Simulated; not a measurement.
Coulomb parameter of the 5f shell of the uranium ion U+ in the model configuration [Rn] 5f1.5 7s2 7p1.5, as a second difference U = [E(n + 0.25) + E(n - 0.25) - 2 E(n)] / (0.25)^2 with all orbitals relaxed. "Bare": the charge of the atom changes with n. "Screened": the 7p shell takes up the change at fixed total charge, which measures U(5f,5f) + U(7p,7p) - 2 U(5f,7p). All-electron calculation, Dirac Kohn-Sham, PBE, spin-unpolarised, spherical densities, finite nucleus; open shells are shared between the two j in proportion to 2j + 1; Fermi nuclear charge, rms radius 5.8571 fm. Program: a radial shooting solver on a logarithmic mesh with Libxc functionals.

| case | configuration | E - E(n) (eV) |
|---|---|---|
| start | [Rn] 5f1.5 7s2 7p1.5 | 0.000 |
| bare +0.25 | [Rn] 5f1.75 7s2 7p1.5 | -4.561 |
| bare -0.25 | [Rn] 5f1.25 7s2 7p1.5 | 5.336 |
| screened +0.25 | [Rn] 5f1.75 7s2 7p1.25 | -2.841 |
| screened -0.25 | [Rn] 5f1.25 7s2 7p1.75 | 3.173 |

U(bare) = 12.409 eV, U(screened by 7p) = 5.316 eV, against the Slater integral F0(5f,5f) = 18.448 eV with frozen orbitals.

Run times: 5 timed runs behind this took 0.27 s of wall time each, on one thread (processor not recorded).
